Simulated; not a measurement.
Isoelectronic series with 46 electrons, each ion in its NIST ground configuration. Calculated with a radial shooting solver on a logarithmic mesh with Libxc functionals: Dirac Kohn-Sham, PBEsol, spin-unpolarised, spherical densities, finite nucleus; Fermi nuclear charge, rms radius of each element as measured or else 0.836 A^(1/3) + 0.57 fm. Total energies (hartree) and orbital eigenvalues (hartree):

ion    configuration  E (hartree)      4d5/2      4d3/2      4p3/2      4p1/2
Pd         [Kr] 4d10  -5044.38340   -0.14272   -0.15875   -1.82768   -1.99115
Xe8+       [Kr] 4d10  -7431.27676   -6.13240   -6.20930   -9.06568   -9.52576
Sm16+      [Kr] 4d10  -10350.0875  -16.77949  -16.98639  -21.06084  -22.13626
Yb24+      [Kr] 4d10  -13830.0737  -31.61366  -32.05636  -37.35954  -39.54255
Pt32+      [Kr] 4d10  -17912.4197  -50.54763  -51.37738  -57.92966  -61.96152
Rn40+      [Kr] 4d10  -22652.7094  -73.55910  -74.98206  -82.81236  -89.78720
Pu48+      [Kr] 4d10  -28128.0309  -100.6492  -102.9369  -112.0816  -123.6036
No56+      [Kr] 4d10  -34449.1683  -131.8293  -135.3301  -145.8321  -164.2690
Ds64+      [Kr] 4d10  -41774.0242  -167.1164  -172.2677  -184.1759  -213.0831

Cost: 9 timed runs behind this took 0.12 to 0.15 s of wall time each (median 0.13 s), on one thread (processor not recorded).
